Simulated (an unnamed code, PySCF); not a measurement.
C3H5Cl2In (SMILES C=C[CH2][In]([Cl])[Cl]), singlet, at a GFN2-xTB geometry (such geometries of metal compounds can be far from the true shape) (all electrons, no relativity). Base run: CASSCF(4,4)/STO-3G run with PySCF.

Here is a job for PySCF.
```python
from pyscf import gto, scf, mcscf
import numpy

mol = gto.M(
    atom='''
In   -0.03617720   -0.12362599    0.30267040
C    -0.15300475   -1.28364765   -1.69103793
C    -0.43928405   -0.36185205   -2.78450576
C     0.49094045    0.13874511   -3.59320248
H    -0.94015370   -2.01157548   -1.50281636
H     0.82406447   -1.75974516   -1.75400336
H    -1.47831518   -0.08570095   -2.92378660
H     1.53366376   -0.11760206   -3.47947250
H     0.24091225    0.80181589   -4.40291423
Cl   -0.76941092    2.06718974    0.54797058
Cl    0.89885806   -0.99242452    2.25465416
''',
    basis='sto-3g',
    verbose=4,
)

mf = scf.RHF(mol)
mf.kernel()
mc = mcscf.CASSCF(mf, 4, 4)
mc.fix_spin_(ss=0.0)
mc.kernel()
occ = numpy.linalg.eigvalsh(mc.fcisolver.make_rdm1(mc.ci, mc.ncas, mc.nelecas))[::-1]
ss = mc.fcisolver.spin_square(mc.ci, mc.ncas, mc.nelecas)[0]
print('natural occupations', occ.round(4), ' <S^2>', round(ss, 4))
```

Programs used: unnamed code, PySCF; a row that names a program was run with it.

The base run was repeated with changes; each row names its change, and settings that it needs were set with it.

```
change                                   ΔE vs base (kcal/mol)       natural occupations  <S^2> of the state        outcome
---------------------------------------  ---------------------  ------------------------  ------------------  -------------
base                                                     0.000       1.99 1.96 0.04 0.01                0.00      converged
active space = 8 electrons, 6 orbitals                       …                         …                0.00      converged
fix_spin_ = off                                          0.000       1.99 1.96 0.04 0.01                0.00      converged
conv_tol = 1e-5                                          0.064       1.99 1.96 0.04 0.01                0.00      converged
orbitals = fixed (CASCI)                                 12.89       2.00 2.00 0.00 0.00                0.00      converged
active space = 10 electrons, 8 orbitals                      -                         -                   -  not converged
active space = 2 electrons, 3 orbitals                       …                         …                0.00      converged
active space = 6 electrons, 8 orbitals                       …                         …                0.00      converged
state_average = 2 states                                  4.97                         -                   -      converged
code = unnamed                                           -27.70                         -                   -      converged
active space = 4 electrons, 5 orbitals                  -15.03  1.99 1.88 0.12 0.01 0.00                0.00      converged
```

**Question.** Complete the blanks.

**Answer.** 
- active space = 8 electrons, 6 orbitals, ΔE vs base (kcal/mol): -23.54
- active space = 8 electrons, 6 orbitals, natural occupations: 2.00 2.00 1.96 1.88 0.12 0.04
- active space = 2 electrons, 3 orbitals, ΔE vs base (kcal/mol): 3.20
- active space = 2 electrons, 3 orbitals, natural occupations: 1.96 0.04 0.00
- active space = 6 electrons, 8 orbitals, ΔE vs base (kcal/mol): -27.01
- active space = 6 electrons, 8 orbitals, natural occupations: 1.99 1.96 1.88 0.12 0.04 0.01 0.00 0.00

Active orbitals are taken around the Fermi level unless the row says otherwise; CASSCF can end in different local minima, and two programs can end on different orbitals. State-averaged rows give the lowest state.
